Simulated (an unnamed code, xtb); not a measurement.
PBE against PBE0 for C2H6Cl2Si2, multiplicity 1. Each level is taken at its own relaxed geometries (xtb for GFN2-xTB; the unnamed code for the rest; where no basis is named, def2-TZVP; DFT functionals carry a dispersion term only where D3 is named).

The structure compared is the lowest at PBE0 among those that both levels reach and that pass the checks made (modes over 15 cm⁻¹, clear bonding, no singlet with degenerate open orbitals and, where defined, T1 under 0.022 for singlets or 0.03 for open shells and <S²> within 0.1 of the pure value). Its geometry at PBE0:

```xyz
12

Si    -1.1427    -0.0548     0.6703
Cl     2.4275    -0.1488     1.6607
Cl     3.1547    -1.2163    -1.4075
Si     1.8110    -0.1428    -0.2938
C      0.1245    -0.9022    -0.4073
C     -2.1076     1.2397     0.1450
H     -1.2099    -0.5743     2.0521
H      1.8361     1.2507    -0.7764
H      0.1966    -1.9597    -0.1343
H     -0.1988    -0.8423    -1.4518
H     -2.8227     1.7148     0.8066
H     -2.0688     1.6356    -0.8634
```
Charge 0, spin multiplicity 1.

```
quantity                                                                                                     GFN2-xTB    PBE   PBE0  PBE − PBE0
-----------------------------------------------------------------------------------------------------------  --------  -----  -----  ----------
C[C@@H]1[SiH2][Si]1(Cl)Cl (C1) above C=[SiH]C[SiH](Cl)Cl (C1) (kcal/mol)                                          1.6    1.4    1.1        +0.2
formed Cl–Si (bonds: 1 Cl–Si, 2 C–Cl, 3 C–H, 3 C–Si, 3 H–Si) (C1) above C=[SiH]C[SiH](Cl)Cl (C1) (kcal/mol)         -   73.8   77.2        -3.4
[SiH3][SiH]1[C@H](Cl)[C@H]1Cl (C1) above C=[SiH]C[SiH](Cl)Cl (C1) (kcal/mol)                                        -   72.4   74.6        -2.2
Cl[SiH2][C@@H]1[SiH2][C@@H]1Cl (C1) above C=[SiH]C[SiH](Cl)Cl (C1) (kcal/mol)                                    14.1   37.4   36.7        +0.7
C/[Si](CCl)=[SiH]\Cl (C1) above C=[SiH]C[SiH](Cl)Cl (C1) (kcal/mol)                                                 -   36.2   40.0        -3.8
mean Cl–Si bond (Å)                                                                                             2.025  2.066  2.049      +0.017
mean C–H bond (Å)                                                                                               1.084  1.096  1.089      +0.007
shortest C–Si bond (Å)                                                                                          1.750  1.712  1.698      +0.014
longest C–Si bond (Å)                                                                                           1.905  1.879  1.867      +0.012
mean Si–H bond (Å)                                                                                              1.456  1.486  1.476      +0.010
highest mode (cm⁻¹)                                                                                              3114   3174   3256         -82
harmonic zero-point energy (kcal/mol)                                                                           43.96  44.34  45.79       -1.45
```

A dash: that level gave no like point that passes the checks.

Energy differences are electronic, without zero-point terms. The ab initio and DFT runs are restricted. Only some starts were tried; other isomers or loose complexes may lie lower. Modes are matched by rank, not by symmetry. 

PBE0 is itself an approximate functional, so these are differences between two approximations. Differences are taken before rounding.
Bonds are judged by distance (1.2 times the sum of covalent radii, 1.32 for bridging hydrogen, 1.5 where pieces are held stiffly; atoms across a flat four-ring of two O, N, S or halogen bridges, and doubly bridged s-block atoms, are not joined).
